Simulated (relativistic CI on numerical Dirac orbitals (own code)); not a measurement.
**No29+: what numerical and physical settings do to a radial Dirac CI calculation**

Reference input:

```
atom No  Z=102  charge=29  electrons=73
nucleus A=259  rms_radius_fm=5.8989
hamiltonian dirac-coulomb  breit=on  qed=on  c_scale=1
orbitals kli  potential=per-configuration
slater_scale 1
correlation none
mixing on
grid step=0.0125 r_max=6.7
scf mixing=0.4 start=green max_iterations=150 tolerance=2e-08 node_fill=0.05
configurations
  [Xe] 4f14 5d5
  [Kr] 4d10 4f14 5s2 5p5 5d6
end
```

Computed lowest total energy -36303.89329 Ha, first excitation 137688.0 cm⁻¹, 24 SCF steps. Runs with settings changed; * marks those that are bad on purpose (the QED terms keep the true α when c is scaled):

| Changed | Outcome | Lowest level | ΔE (Ha) | First excitation (cm⁻¹) | SCF steps | Message |
| --- | --- | --- | --- | --- | --- | --- |
| Breit term off, end of the grid at 20.1 bohr, QED terms off | converged | 5p⁶5d⁵ ²D5/2 | -94.8 | 140086.3 | 24 |  |
| end of the grid at 3.35 bohr, iteration limit 20, Breit term off | converged | 5p⁶5d⁵ ²D5/2 | -55.1 | 140429.8 | 24 |  |
| Slater scale 1.2, grid step 0.008 | converged | 5p⁶5d⁵ ⁴P5/2 | -0.0217 | 131689.0 | 24 |  |
| QED terms off | converged | 5p⁶5d⁵ ⁴P5/2 | -39.7 | 137344.8 | 24 |  |
| speed of light × 0.4 * | not converged |  |  |  | 1 | SCF of 1s2 2s2 2p6 3s2 3p6 3d10 4s2 4p6 4d10 4f14 5s2 5p6 5d5 stopped: an orbital could not be found |
| Slater scale -1 * | converged | 5p⁶5d⁵ ²D5/2 | 0.0853 | 92569.1 | 24 |  |
